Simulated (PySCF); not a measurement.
**`C=C([S-])S(C)(=O)=O`: 4 charge schemes on one density**

C3H5O2S2 (charge -1).
Numbering: `[CH2:1]=[C:2]([S-:3])[S:4]([CH3:5])(=[O:6])=[O:7]` (hydrogens: H8, H9 on C1; H10, H11, H12 on C5)

Structure used (GFN2-xTB), in Å, numbered top down from 1:
```
atom  x, y, z in Å
C1     2.2474    0.2160    0.0498
C2     1.0664   -0.2904    0.4065
S3     0.6206   -1.4680    1.5057
S4    -0.3429    0.4601   -0.4935
C5    -1.8728   -0.3519    0.1245
O6    -0.4776    1.8748   -0.1761
O7    -0.2762    0.1669   -1.9182
H8     2.2917    0.9866   -0.7004
H9     3.1682   -0.1259    0.4917
H10   -1.7933   -1.4104   -0.0820
H11   -1.9422   -0.1638    1.1871
H12   -2.6880    0.1054   -0.4210
```

Density: PBE0/pcSseg-1 (PySCF); schemes: Mulliken, IAO, Hirshfeld and ESP-fitted. The structure is a single GFN2-xTB conformer in the gas phase; no vibrational or solvent corrections. The pcSseg-1 basis has no diffuse functions, a weakness for an anion.

At which atom do the 4 schemes differ most?

At S4: from +0.487 (Hirshfeld) to +1.924 e (IAO), 1.437 e apart.

For which atoms does the sign change between the 4 schemes (beyond +0.03 e in one, beyond −0.03 e in another)?

For none.

Tabulate the Mulliken, IAO, Hirshfeld and ESP-fitted charges.

In e:

| atom | environment | Mulliken | IAO | Hirshfeld | ESP-fitted |
| --- | --- | --- | --- | --- | --- |
| C1 | carbon bonded to C and 2 H | -0.128 | -0.428 | -0.194 | -0.564 |
| C2 | fully substituted alkene carbon | -0.443 | -0.286 | -0.071 | -0.041 |
| S3 | sulfur bonded to C | -0.419 | -0.500 | -0.442 | -0.590 |
| S4 | sulfonyl sulfur | +0.956 | +1.924 | +0.487 | +1.166 |
| C5 | S-methyl carbon | -0.355 | -0.613 | -0.149 | -0.527 |
| O6 | sulfonyl oxygen | -0.592 | -0.932 | -0.383 | -0.625 |
| O7 | sulfonyl oxygen | -0.592 | -0.932 | -0.383 | -0.625 |
| H8 | hydrogen on C1 | +0.089 | +0.133 | +0.013 | +0.169 |
| H9 | hydrogen on C1 | +0.080 | +0.139 | +0.019 | +0.193 |
| H10 | methyl hydrogen | +0.142 | +0.172 | +0.032 | +0.147 |
| H11 | methyl hydrogen | +0.141 | +0.172 | +0.032 | +0.147 |
| H12 | methyl hydrogen | +0.122 | +0.150 | +0.038 | +0.151 |

Mean size of the charges over all atoms: IAO 0.532 e, ESP-fitted 0.412 e, Mulliken 0.338 e, Hirshfeld 0.187 e. Each set sums to the total charge, -1, to within 0.001 e. The ESP scheme is a least-squares fit of atom-centred charges to the potential on four shells outside the van der Waals surface, with the total charge fixed.

How closely do the schemes follow one another over all atoms?

Correlation coefficient and root-mean-square difference: Mulliken with IAO 0.97, 0.337 e; IAO with ESP-fitted 0.97, 0.268 e; Hirshfeld with ESP-fitted 0.96, 0.285 e; IAO with Hirshfeld 0.94, 0.506 e; Mulliken with Hirshfeld 0.93, 0.211 e; Mulliken with ESP-fitted 0.93, 0.199 e.

How many electrons does the ESP-fitted scheme count on O6?

Z − q = 8 − (-0.625) = 8.625.

Sum the charges by element.

```tsv
element	atoms	Mulliken	IAO	Hirshfeld	ESP-fitted
C	3	-0.926	-1.327	-0.414	-1.133
S	2	+0.537	+1.424	+0.045	+0.576
O	2	-1.185	-1.864	-0.766	-1.250
H	5	+0.573	+0.767	+0.134	+0.807
```

Cost: the PBE0/pcSseg-1 NMR shielding run behind this (12 atoms in its input) took 25 s on one thread (processor not recorded).
